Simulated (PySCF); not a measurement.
CH4ClFOSi2, SMILES O=C([SiH3])[Si@@H](F)Cl.

The structure is a stationary point at TPSSh-D3(BJ)/def2-SVP. The structure was generated by enumeration; whether it is a known compound was not checked. Other conformers were not sampled.

Vertical ionisation energy (IE) and electron affinity (EA) in eV. Rows of orbital energies are one-electron estimates. Where ΔSCF, EOM or ADC give a negative EA the extra electron is unbound and the value depends on the basis.

```
level                                           IE    EA
--------------------------------------------  ----  ----
−ε(HOMO), −ε(LUMO), M06-2X/def2-TZVP (PySCF)  8.32  1.50
−ε(HOMO), −ε(LUMO), PBE/def2-TZVP (PySCF)        …     …
```

Task: Complete the blanks. (Estimate from the structure and the level; the computed values follow.)

Result: 
- −ε(HOMO), −ε(LUMO), PBE/def2-TZVP (PySCF), IE: 5.67
- −ε(HOMO), −ε(LUMO), PBE/def2-TZVP (PySCF), EA: 3.66
